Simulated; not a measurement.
Values are calculated unless marked as measured or tabulated.
Neutral gadolinium, configuration [Xe] 4f7 5d1 6s2 (the NIST ground configuration). Code: a radial shooting solver on a logarithmic mesh with Libxc functionals. Model: scalar-relativistic Kohn-Sham, PBE, spin-unpolarised, spherical densities, finite nucleus; Fermi nuclear charge, rms radius 5.1569 fm.

Unscreened Slater integrals over Kohn-Sham orbitals (cm^-1). Empty in this configuration: 6p.

F0(5d,5d): 70867
F2(5d,5d): 34463
F4(5d,5d): 22017
F0(5d,6s): 56152
G2(5d,6s): 18918
F0(5d,4f): 95082
F2(5d,4f): 21229
F4(5d,4f): 10122
G1(5d,4f): 10585
G3(5d,4f): 8101.3
G5(5d,4f): 6057.8
F0(5d,5p): 88165
F2(5d,5p): 38177
G1(5d,5p): 42499
G3(5d,5p): 25859
F0(5d,6p): 43090
F2(5d,6p): 14953
G1(5d,6p): 11251
G3(5d,6p): 7672.7
F0(6s,6s): 49655
F0(6s,4f): 64966
G3(6s,4f): 2092.6
F0(6s,5p): 62388
G1(6s,5p): 4286.9
F0(6s,6p): 40404
G1(6s,6p): 23391
F0(4f,4f): 237490
F2(4f,4f): 111040
F4(4f,4f): 69317
F6(4f,4f): 49771
F0(4f,5p): 151600
F2(4f,5p): 52705
G2(4f,5p): 28291
G4(4f,5p): 21622
F0(4f,6p): 46861
F2(4f,6p): 4183.3
G2(4f,6p): 1013.6
G4(4f,6p): 900.97
F0(5p,5p): 126730
F2(5p,5p): 68098
F0(5p,6p): 45690
F2(5p,6p): 8057.8
G0(5p,6p): 1372.2
G2(5p,6p): 1795.6
F0(6p,6p): 35242
F2(6p,6p): 18647

Derived for the open shells (J is the average intra-shell exchange parameter used in DFT+U). 4f: F4/F2 = 0.624, F6/F2 = 0.448, J = (286 F2 + 195 F4 + 250 F6)/6435 = 8969 cm^-1. 5d: Racah B = F2/49 - 5 F4/441 = 453.7 cm^-1, C = 35 F4/441 = 1747 cm^-1, C/B = 3.85, F4/F2 = 0.639, J = (F2 + F4)/14 = 4034 cm^-1.

The calculation behind this took 0.16 s of wall time on one thread (processor not recorded).
